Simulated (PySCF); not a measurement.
Isomers of C5H12SSi2.

All values: PBE0/pcSseg-1 (PySCF) at GFN2-xTB geometries, gas phase, one conformer each.

Task: Rank by HOMO–LUMO gap, lowest first.
A. `[CH2:1]=[C:2]1[CH2:3][CH2:4][CH2:5][S:6][Si@@H:7]1[SiH3:8]` with C1–C2–C3–C4 -117°, C2–C3–C4–C5 -70°, C3–C4–C5–S6 75°, C4–C5–S6–Si7 -59°
B. `[CH:1]#[C:2][SiH2:3][S:4][Si@H:5]([CH3:6])[CH2:7][CH3:8]` with C2–Si3–S4–Si5 38°, Si3–S4–Si5–C6 166°, S4–Si5–C7–C8 60°
C. `[CH3:1][CH2:2][SiH2:3][C:4]#[C:5][SiH2:6][S:7][CH3:8]` with C1–C2–Si3–C4 55°, C5–Si6–S7–C8 -55°
D. `[SiH3:1][CH2:2][C@@H:3]1[CH:4]=[CH:5][S:6][SiH2:7][CH2:8]1` with Si1–C2–C3–C4 -65°, C2–C3–C4–C5 -77°, C4–C5–S6–Si7 -19°, C5–S6–Si7–C8 -2°, S6–Si7–C8–C3 40°
E. `[CH2:1]=[CH:2][Si:3]1([SiH2:4][S:5][CH3:6])[CH2:7][CH2:8]1` with C1–C2–Si3–Si4 -1°, C2–Si3–Si4–S5 2°, Si3–Si4–S5–C6 180°

Result: E (5.85 eV), C (6.01 eV), A (6.18 eV), D (6.39 eV), B (6.60 eV).

Task: Rank by the highest IAO charge on any atom, lowest value first.
A. `[SiH3:1][CH2:2][C@@H:3]1[CH:4]=[CH:5][S:6][SiH2:7][CH2:8]1` with Si1–C2–C3–C4 -65°, C2–C3–C4–C5 -77°, C4–C5–S6–Si7 -19°, C5–S6–Si7–C8 -2°, S6–Si7–C8–C3 40°
B. `[CH:1]#[C:2][SiH2:3][S:4][Si@H:5]([CH3:6])[CH2:7][CH3:8]` with C2–Si3–S4–Si5 38°, Si3–S4–Si5–C6 166°, S4–Si5–C7–C8 60°
C. `[CH3:1][CH2:2][SiH2:3][C:4]#[C:5][SiH2:6][S:7][CH3:8]` with C1–C2–Si3–C4 55°, C5–Si6–S7–C8 -55°
D. `[CH2:1]=[C:2]1[CH2:3][CH2:4][CH2:5][S:6][Si@@H:7]1[SiH3:8]` with C1–C2–C3–C4 -117°, C2–C3–C4–C5 -70°, C3–C4–C5–S6 75°, C4–C5–S6–Si7 -59°
E. `[CH2:1]=[CH:2][Si:3]1([SiH2:4][S:5][CH3:6])[CH2:7][CH2:8]1` with C1–C2–Si3–Si4 -1°, C2–Si3–Si4–S5 2°, Si3–Si4–S5–C6 180°

Result: D (+0.525 e), E (+0.624 e), A (+0.686 e), C (+0.772 e), B (+0.851 e).

Task: Rank by the highest Hirshfeld charge on any atom, highest value first.
A. `[CH3:1][CH2:2][SiH2:3][C:4]#[C:5][SiH2:6][S:7][CH3:8]` with C1–C2–Si3–C4 55°, C5–Si6–S7–C8 -55°
B. `[CH2:1]=[CH:2][Si:3]1([SiH2:4][S:5][CH3:6])[CH2:7][CH2:8]1` with C1–C2–Si3–Si4 -1°, C2–Si3–Si4–S5 2°, Si3–Si4–S5–C6 180°
C. `[CH:1]#[C:2][SiH2:3][S:4][Si@H:5]([CH3:6])[CH2:7][CH3:8]` with C2–Si3–S4–Si5 38°, Si3–S4–Si5–C6 166°, S4–Si5–C7–C8 60°
D. `[SiH3:1][CH2:2][C@@H:3]1[CH:4]=[CH:5][S:6][SiH2:7][CH2:8]1` with Si1–C2–C3–C4 -65°, C2–C3–C4–C5 -77°, C4–C5–S6–Si7 -19°, C5–S6–Si7–C8 -2°, S6–Si7–C8–C3 40°
E. `[CH2:1]=[C:2]1[CH2:3][CH2:4][CH2:5][S:6][Si@@H:7]1[SiH3:8]` with C1–C2–C3–C4 -117°, C2–C3–C4–C5 -70°, C3–C4–C5–S6 75°, C4–C5–S6–Si7 -59°

Result: A (+0.365 e), C (+0.350 e), D (+0.324 e), B (+0.251 e), E (+0.236 e).

All values together:

```csv
SMILES,μ (D),HOMO (eV),LUMO (eV),lowest IAO charge (e),highest IAO charge (e),lowest Hirshfeld charge (e),highest Hirshfeld charge (e)
C=C[Si]1([SiH2]SC)CC1,0.95,-6.54,-0.69,-0.505 (C),+0.624 (Si),-0.168 (C),+0.251 (Si)
[SiH3]C[C@@H]1C=CS[SiH2]C1,2.00,-6.37,0.02,-0.536 (C),+0.686 (Si),-0.157 (C),+0.324 (Si)
C=C1CCCS[Si@@H]1[SiH3],1.98,-6.62,-0.44,-0.330 (C),+0.525 (Si),-0.114 (S),+0.236 (Si)
C#C[SiH2]S[Si@H](C)CC,2.17,-7.14,-0.54,-0.715 (C),+0.851 (Si),-0.211 (C),+0.350 (Si)
CC[SiH2]C#C[SiH2]SC,1.85,-6.85,-0.84,-0.529 (C),+0.772 (Si),-0.150 (C),+0.365 (Si)
```

Conformers: `[CH2:1]=[CH:2][Si:3]1([SiH2:4][S:5][CH3:6])[CH2:7][CH2:8]1` with C1–C2–Si3–Si4 -1°, C2–Si3–Si4–S5 2°, Si3–Si4–S5–C6 180°; `[SiH3:1][CH2:2][C@@H:3]1[CH:4]=[CH:5][S:6][SiH2:7][CH2:8]1` with Si1–C2–C3–C4 -65°, C2–C3–C4–C5 -77°, C4–C5–S6–Si7 -19°, C5–S6–Si7–C8 -2°, S6–Si7–C8–C3 40°; `[CH2:1]=[C:2]1[CH2:3][CH2:4][CH2:5][S:6][Si@@H:7]1[SiH3:8]` with C1–C2–C3–C4 -117°, C2–C3–C4–C5 -70°, C3–C4–C5–S6 75°, C4–C5–S6–Si7 -59°; `[CH:1]#[C:2][SiH2:3][S:4][Si@H:5]([CH3:6])[CH2:7][CH3:8]` with C2–Si3–S4–Si5 38°, Si3–S4–Si5–C6 166°, S4–Si5–C7–C8 60°; `[CH3:1][CH2:2][SiH2:3][C:4]#[C:5][SiH2:6][S:7][CH3:8]` with C1–C2–Si3–C4 55°, C5–Si6–S7–C8 -55°.

Time and hardware: 5 timed runs behind this (PBE0/pcSseg-1 NMR shielding; inputs of 20 atoms) needed 51 s to 2.5 min of wall time each (median 1.7 min), on one thread of various Arm Neoverse and Intel Xeon processors. The hosts were shared with other jobs.
